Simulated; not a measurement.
Harmonic frequencies (cm⁻¹) at PBE0-D4/def2-TZVP from the program: 90, 249, 252, 426, 514, 547, 651, 652, 1017, 1134, 1152, 1246, 1342, 1440, 1483, 1491, 1814, 3035, 3110, 3111, 3783.

Each molecule was computed in one conformer, which needn't be the lowest.

(1) Which molecule is it?
A. `[AlH2][O]CS`
B. `C/N=C(/O)Cl`
C. `N=C(Cl)CO`
D. `NC(=O)CCl`

## Answers

(1) B.

Wall times of runs on species here: PBE0-D4/def2-TZVP vibrational analysis (4 runs), 2.9 to 3.9 min each. They ran on 2 threads of various AMD EPYC and Arm Neoverse processors. Shared hosts; development build.
